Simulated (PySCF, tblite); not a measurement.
Isomers of C3H13NOSi2. All values are computed: GFN2-xTB (tblite) harmonic vibrations without scaling, gas phase. The method is semi-empirical: single wavenumbers can be off by several per cent or more. Modes of hydrogen on silicon can be 10 to 20 % off. One conformer each.

Electronic energies: PBE0/pcSseg-1 single points on the GFN2-xTB geometries (PySCF, gas phase).

```csv
SMILES,"electronic energy, lowest = 0 (kJ/mol)"
CC(C)O[SiH2][SiH2]N,179.0
CCC[Si@H](N)O[SiH3],0.0
CO[SiH2]CN(C)[SiH3],265.4
```

How do GFN2-xTB zero-point energies change the relative energies?

| SMILES | ZPE (kJ/mol) | of it from modes above 1550 cm⁻¹ | electronic (kJ/mol) | with ZPE, lowest = 0 (kJ/mol) | lowest mode (cm⁻¹) | rings |
| --- | --- | --- | --- | --- | --- | --- |
| CCC[Si@H](N)O[SiH3] | 408.4 | 220.9 | 0.0 | 0.0 | 19i | 0 |
| CC(C)O[SiH2][SiH2]N | 407.1 | 218.8 | 179.0 | 177.8 | 20 | 0 |
| CO[SiH2]CN(C)[SiH3] | 399.9 | 207.5 | 265.4 | 256.9 | 11 | 0 |

The zero-point energies span 8.5 kJ/mol, from `CO[SiH2]CN(C)[SiH3]` to `CCC[Si@H](N)O[SiH3]`. Slightly imaginary modes are left out of the zero-point energy: `CCC[Si@H](N)O[SiH3]` 18.8i cm⁻¹. The order is unchanged.

And how do the electronic energies of GFN2-xTB itself compare?

`CCC[Si@H](N)O[SiH3]` 0.0; `CC(C)O[SiH2][SiH2]N` 157.5; `CO[SiH2]CN(C)[SiH3]` 166.9 kJ/mol, lowest = 0. Against the energies above, taken from the same isomer `CCC[Si@H](N)O[SiH3]`, the largest difference is 98.5 kJ/mol.

Wall time of the runs with 20 atoms in the input: PBE0/pcSseg-1 NMR shielding in PySCF (3 runs), 32 to 97 s each. They ran on one thread of various Arm Neoverse and Intel Xeon processors. The times give a sense of scale. The hosts were shared with other jobs, which can slow a run.
